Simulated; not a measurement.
Coupled-cluster diagnostics for MoN(NMe2)3 (C₆H₁₈MoN₄).

Geometry of the singlet (PBE-D4/def2-SVP):

```xyz
29

Mo   -0.1432   -0.0993   -0.6858
N    -0.4739   -0.3317   -2.2888
N     1.5803   -1.0252   -0.3575
C     2.1874   -1.0376    0.9662
C     2.3880   -1.7484   -1.3278
H     2.3145   -2.0783    1.3509
H     1.5672   -0.4877    1.7058
H     3.1971   -0.5605    0.9612
H     1.9063   -1.7268   -2.3223
H     3.4075   -1.3013   -1.4186
H     2.5262   -2.8143   -1.0242
N    -1.6616   -0.9134    0.2985
C    -1.7123   -0.8914    1.7535
C    -2.8207   -1.5843   -0.2711
H    -2.6204   -0.3582    2.1252
H    -0.8286   -0.3755    2.1858
H    -1.7351   -1.9229    2.1807
H    -2.7605   -1.5875   -1.3747
H    -2.8900   -2.6417    0.0823
H    -3.7697   -1.0782    0.0303
N    -0.0248    1.8662   -0.4431
C    -0.1915    2.8896   -1.4641
C     0.2568    2.4475    0.8625
H    -1.0331    3.5795   -1.2121
H    -0.4011    2.4249   -2.4446
H     0.7267    3.5184   -1.5591
H     0.3885    1.6641    1.6393
H     1.1914    3.0587    0.8480
H    -0.5710    3.1153    1.2035
```

In the def2 sets Mo takes a core potential; there is no spin–orbit coupling. Correlated methods freeze 10 core orbitals; core or outer-core shells of Mo are correlated, in sets that lack core-valence functions.

Estimate the CCSD(T) correlation energy, the shares of MP2 and (T), T1 and the reference's ⟨S²⟩ for: charge 0, singlet, own geometry in def2-SVP; and the rough time on 2 threads of AMD EPYC 7R13 on a shared host and a share (18 GiB) of an NVIDIA H100 80GB HBM3.


```json
{"state": "charge 0, singlet, own geometry", "basis": "def2-SVP", "correlation (eV)": "-58.622", "MP2 share (%)": "95.0", "(T) share (%)": "4.3", "T1": "0.018", "⟨S²⟩ (pure)": "0.00 (0.00)", "wall time": "28 s", "remarks": "restricted SCF unstable"}
```
Customary marks for T1 are 0.02 (closed shells), 0.045 (open shells) and about 0.05 (3d metals). T1 stays under 0.02 throughout.
